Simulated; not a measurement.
Calculated with an electronic-structure code (gas phase, PBE0-D4/def2-TZVP geometries, no zero-point term in ΔE). CCSD(T)/CBS is the MP2 limit (def2-TZVPP, def2-QZVPP) plus CCSD(T) − MP2 in def2-TZVPP, frozen cores. DFT in def2-TZVPP. Each species was taken in one conformer, which may not be the lowest.

`C=C(C)C(C)(C)C` → `CC/C=C(\C)CC`  (isomerisation)

```csv
species,BLYP-D4 energy (Eh)
`C=C(C)C(C)(C)C`,-275.13045
`CC/C=C(\C)CC`,-275.13211
```

Question: Work out ΔE.

Answer: ΔE = (-275.13211) − (-275.13045) = -0.00166 Eh = -4.4 kJ/mol. CCSD(T)/CBS gives +5.3 kJ/mol.

Largest T1 diagnostic among the species: 0.009.

The D4 term adds +11.1 kJ/mol with B3LYP and +5.9 kJ/mol with PBE0; it sums over pairs of atoms, weighted by their polarisabilities, and B3LYP, whose exchange is more repulsive, gets the larger term. Leaving LDA and LC-ωPBE aside and taking each functional with its dispersion term where it has one, the values, not all of them listed here, spread over 9.1 kJ/mol, from B2PLYP to ωB97M-V. LDA lies +15.0 kJ/mol from PBE without D4.

B3LYP here is the variant with VWN-RPA as its local correlation; programs differ in this.

Wall-clock times of runs on species here (21 atoms): BLYP-D4/def2-TZVPP single point (2 runs), 2.7 to 3 s each; PBE0-D4/def2-TZVP relaxation (2 runs), 25 to 65 s each. They ran on one NVIDIA H100 GPU, with 2 threads of AMD EPYC 7R13. The hosts and some GPUs were shared, and the program was a development build.
